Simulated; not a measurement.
Starting geometry of a relaxation: C3H9OSi (intended: SMILES CO[Si](C)C), positions of O2 and C4 exchanged.

```xyz
14

C      1.9913    -0.6268     0.2489
O     -0.7286     1.7596     0.3941
Si    -0.2705     0.4259    -0.8937
C      1.3064     0.0127    -0.7957
C     -1.4183    -1.0847    -0.6673
H      1.6404    -1.6561     0.3636
H      1.8495    -0.0960     1.1954
H      3.0527    -0.6336    -0.0033
H     -1.6922     2.2108     0.1807
H     -0.7847     1.3252     1.3930
H      0.0111     2.5564     0.4231
H     -1.4688    -1.3715     0.3840
H     -1.0591    -1.9454    -1.2263
H     -2.4291    -0.8765    -0.9966
```
Charge 0, spin multiplicity 2.

The numbers are results of PBE0/def2-TZVP, unrestricted as run, not measurements.

After 81 energy evaluations the energy has fallen by 166.1 kcal/mol and it ends as a complex of C3H7Si + H2O (closest contact Si3···H9 2.7 Å). Against the start: No longer counted as bonds: O2–Si3 (1.91 → 3.56 Å), O2–H11 (1.09 → 3.14 Å). Newly counted as bonds: C4–H11 (3.10 → 1.09 Å). The end point (C1): very flat minimum (lowest mode 15 cm⁻¹; its symmetry is not resolved).

Final geometry:
```xyz
14

C      1.8929    -0.5837    -0.0811
O     -0.7831     3.4591     0.8580
Si    -0.9866     0.0324    -0.0799
C      0.6951     0.0771     0.5095
C     -1.4161    -1.6828    -0.7562
H      1.6465    -1.3167    -0.8513
H      2.4447    -1.1059     0.7119
H      2.5952     0.1409    -0.5084
H     -0.9075     2.6956     0.2798
H     -1.6139     3.5352     1.3327
H      0.9285     0.8592     1.2335
H     -1.6821    -2.3504     0.0688
H     -0.5543    -2.1186    -1.2708
H     -2.2592    -1.6414    -1.4467
```

Another start of this set ends 61.3 kcal/mol lower at this level (the intended structure, SMILES CO[Si](C)C; C1). At the end point <S²> = 0.83. On the way the run lingered on a plateau 3.09 kcal/mol above its end. Which piece holds the spin is not read from the run. Distances between the pieces and their soft modes are only loosely converged. Bonds are judged by distance (1.2 times the sum of covalent radii, 1.32 for bridging hydrogen, 1.5 where pieces are held stiffly; atoms across a flat four-ring of two O, N, S or halogen bridges, and doubly bridged s-block atoms, are not joined).
